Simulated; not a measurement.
Ionisation ladder of dubnium, from Db I to Db XIV. Each ion is in the ground configuration listed by NIST, and IE = E(next ion) - E(this ion). Method: scalar-relativistic Kohn-Sham, exchange-only LDA, spin-polarised, spherical densities, point nucleus; open shells are filled with parallel spins first (spin-orbit coupling, left out, can overturn this in heavy ions); computed with a radial shooting solver on a logarithmic mesh with Libxc functionals.

| species | configuration | E (hartree) | IE, Delta-SCF (eV) | -e(HOMO) (eV) | HOMO | <r> HOMO (bohr) | IE, NIST (eV) | kind | error (eV) |
|---|---|---|---|---|---|---|---|---|---|
| Db I | [Rn] 5f14 6d3 7s2 | -39489.2258 | 6.376 | 2.758 | 6d up | 2.56 | 6.8 | theory | -0.424 |
| Db II | [Rn] 5f14 6d2 7s2 | -39488.9915 | 14.947 | 10.273 | 6d up | 2.30 | 14 | theory | +0.947 |
| Db III | [Rn] 5f14 6d2 7s1 | -39488.4422 | 24.831 | 18.661 | 6d up | 2.19 | 23 | theory | +1.731 |
| Db IV | [Rn] 5f14 6d2 | -39487.5297 | 32.292 | 27.173 | 6d up | 2.08 | 33 | theory | -0.708 |
| Db V | [Rn] 5f14 6d1 | -39486.3430 | 42.982 | 37.559 | 6d up | 1.97 | 43 | theory | -0.018 |
| Db VI | [Rn] 5f14 | -39484.7634 | 85.087 | 75.068 | 5f | 0.889 | 86 | theory | -0.913 |
| Db VII | [Rn] 5f13 | -39481.6365 | 105.71 | 95.190 | 5f down | 0.869 | 99 | theory | +6.8 |
| Db VIII | [Rn] 5f12 | -39477.7518 | 127.28 | 116.31 | 5f down | 0.851 | 126 | theory | +1.3 |
| Db IX | [Rn] 5f11 | -39473.0744 | 149.72 | 138.33 | 5f down | 0.834 | 145 | theory | +4.6 |
| Db X | [Rn] 5f10 | -39467.5723 | 172.97 | 159.64 | 6p down | 1.25 | 172 | theory | +1.0 |
| Db XI | [Rn] 5f9 | -39461.2159 | 196.97 | 179.19 | 6p down | 1.23 | 196 | theory | +1.0 |
| Db XII | [Rn] 5f8 | -39453.9775 | 221.67 | 199.28 | 6p down | 1.21 | 221 | theory | +0.8 |
| Db XIII | [Rn] 5f7 | -39445.8311 | 253.73 | 219.88 | 6p down | 1.18 | 254 | theory | -0.3 |
| Db XIV | [Rn] 5f6 | -39436.5065 | 280.23 | 241.59 | 6p down | 1.16 | 274 | theory | +6.2 |

Reference values: NIST Atomic Spectra Database (exp. = measured, semi-emp. = semi-empirical, theory = theoretical value adopted there). Errors are taken from the NIST values before rounding. The ionisation energy per charge of the ion left behind rises most, in proportion, at Db VI ([Rn] 5f14), from 8.596 to 14.181 eV. Open shells are spherical and high-spin; term and fine-structure splittings are not resolved. Spin-orbit splitting is averaged out at the scalar-relativistic level.

Cost: 15 timed runs behind this needed 0.37 to 0.46 s of wall time each (median 0.39 s), on one thread (processor not recorded).
